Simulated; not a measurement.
Reaction (formal exchange of groups at the Si–C bond): `N[SiH](F)CF` + `NCSP` → `N[SiH](F)P` + `NCSCF`

Isolated molecules relaxed with PBE0-D4/def2-TZVP; ΔE leaves out vibrations. CBS: MP2 limit from def2 TZ/QZ plus the TZ coupled-cluster correction, frozen cores. Functionals use def2-TZVPP. B3LYP here is the variant with VWN-RPA as its local correlation; programs differ in this. Each species was taken in one conformer, which may not be the lowest.

`N[SiH](F)CF`:

```xyz
10

N    -1.025    0.964   -0.734
Si    0.076    0.561    0.484
F     1.430    1.422    0.473
C     0.550   -1.244    0.212
F     0.683   -1.488   -1.157
H    -1.554    1.819   -0.731
H    -0.911    0.589   -1.662
H    -0.524    0.795    1.818
H    -0.223   -1.916    0.600
H     1.497   -1.502    0.696
```

`NCSP`:

```xyz
10

N    -1.658   -0.344   -0.154
C    -0.536   -0.963    0.465
S     0.837    0.135    1.062
P     1.426    0.913   -0.797
H    -1.401    0.084   -1.035
H    -2.066    0.368    0.438
H    -0.099   -1.695   -0.213
H    -0.842   -1.483    1.375
H     2.825    0.701   -0.696
H     1.516    2.284   -0.443
```

`N[SiH](F)P`:

```xyz
9

N    -0.454    0.721    1.329
Si   -0.523   -0.117   -0.144
F    -1.395   -1.465   -0.105
P     1.560   -0.785   -0.629
H     0.095    0.392    2.107
H    -1.186    1.347    1.620
H    -1.201    0.767   -1.120
H     1.187   -1.335   -1.884
H     1.917    0.476   -1.175
```

`NCSCF`:

```xyz
11

N    -0.981   -1.829   -0.320
C    -0.712   -0.487    0.129
S     0.281    0.335   -1.159
C     1.087    1.573   -0.170
F     2.090    1.061    0.633
H    -0.151   -2.404   -0.273
H    -1.709   -2.260    0.233
H    -1.660    0.043    0.240
H    -0.150   -0.405    1.067
H     0.374    2.082    0.482
H     1.532    2.291   -0.864
```

```json
{"level": "r2SCAN-D4", "ΔE (kJ/mol)": "22.8", "difference from CCSD(T)/CBS": "1.2"}
{"level": "PBE0-D4", "ΔE (kJ/mol)": "20.6", "difference from CCSD(T)/CBS": "-1.0"}
{"level": "B3LYP-D4", "ΔE (kJ/mol)": "26.7", "difference from CCSD(T)/CBS": "5.1"}
{"level": "ωB97X-V", "ΔE (kJ/mol)": "19.8", "difference from CCSD(T)/CBS": "-1.8"}
{"level": "PBE", "ΔE (kJ/mol)": "19.7", "difference from CCSD(T)/CBS": "-1.9"}
{"level": "r2SCAN", "ΔE (kJ/mol)": "22.6", "difference from CCSD(T)/CBS": "1.0"}
{"level": "B3LYP", "ΔE (kJ/mol)": "24.5", "difference from CCSD(T)/CBS": "2.9"}
{"level": "HF/def2-TZVPP", "ΔE (kJ/mol)": "24.1", "difference from CCSD(T)/CBS": "2.5"}
{"level": "MP2/def2-TZVPP", "ΔE (kJ/mol)": "22.7", "difference from CCSD(T)/CBS": "1.1"}
{"level": "CCSD(T)/def2-TZVPP", "ΔE (kJ/mol)": "20.4", "difference from CCSD(T)/CBS": "-1.2"}
{"level": "HF/def2-QZVPP", "ΔE (kJ/mol)": "24.0", "difference from CCSD(T)/CBS": "2.4"}
{"level": "MP2/def2-QZVPP", "ΔE (kJ/mol)": "23.4", "difference from CCSD(T)/CBS": "1.8"}
{"level": "SCS-MP2/def2-QZVPP", "ΔE (kJ/mol)": "23.9", "difference from CCSD(T)/CBS": "2.3"}
{"level": "HF/CBS(def2)", "ΔE (kJ/mol)": "24.0", "difference from CCSD(T)/CBS": "2.4"}
{"level": "MP2/CBS(def2)", "ΔE (kJ/mol)": "24.0", "difference from CCSD(T)/CBS": "2.4"}
{"level": "CCSD/CBS(def2)", "ΔE (kJ/mol)": "21.6", "difference from CCSD(T)/CBS": "0.0"}
{"level": "CCSD(T)/CBS", "ΔE (kJ/mol)": "21.6", "difference from CCSD(T)/CBS": "0"}
```

Largest T1 diagnostic among the species: 0.012.

CCSD(T)/CBS has its own doubt, a few kJ/mol and more with outer-core shells, so smaller differences from it don't rank the levels.

Wall-clock times of runs on species here (9 to 11 atoms): PBE0-D4/def2-TZVPP single point (4 runs), 1.3 to 7 s each; B3LYP-D4/def2-TZVPP single point (4 runs), 1.9 to 10 s each; wB97X-V/def2-TZVPP single point (4 runs), 3 to 22 s each; MP2/def2-QZVPP single point (4 runs), 9 to 36 s each; CCSD(T)/def2-TZVPP single point (4 runs), 29 s to 2.8 min each; PBE0-D4/def2-TZVP vibrational analysis (3 runs), 2.3 to 3.6 min each. They ran on 2 to 4 threads of various Arm Neoverse and Intel Xeon processors (where recorded). Some hosts were shared, so the times are rough. The program was a development build.
